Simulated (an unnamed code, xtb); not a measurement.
Molecule: CHO$_{2}$, net charge 0, doublet state. SMILES: O[C][O]

Atoms: C1, O2, O3, H4. Bonds: C1-O2, C1-O3, O3-H4.

Optimised bond lengths (Å) and angles (degrees) at several levels: GFN1-xTB with xtb; GFN2-xTB with xtb; HF/def2-TZVP with the unnamed code; r2SCAN/def2-TZVP with the unnamed code; B3LYP-D3(BJ)/def2-TZVP with the unnamed code; wB97X-V/def2-TZVP with the unnamed code; MP2/def2-TZVP with the unnamed code.

```tsv
coordinate	GFN1-xTB	GFN2-xTB	HF/def2-TZVP	r2SCAN/def2-TZVP	B3LYP-D3(BJ)/def2-TZVP	wB97X-V/def2-TZVP	MP2/def2-TZVP
C1-O2	1.188	1.190	___	1.179	1.176	1.176	1.182
C1-O3	1.318	1.323	___	1.341	1.340	1.339	1.342
O3-H4	0.968	0.968	___	0.968	0.967	0.966	0.969
O2-C1-O3	128.7	129.6	___	126.8	127.0	127.0	127.2
C1-O3-H4	112.2	112.2	___	108.2	108.8	108.5	107.3
```

Question: What belongs in the gaps?

Answer: 
- C1-O2, HF/def2-TZVP: 1.153
- C1-O3, HF/def2-TZVP: 1.315
- O3-H4, HF/def2-TZVP: 0.945
- O2-C1-O3, HF/def2-TZVP: 128.6
- C1-O3-H4, HF/def2-TZVP: 110.6
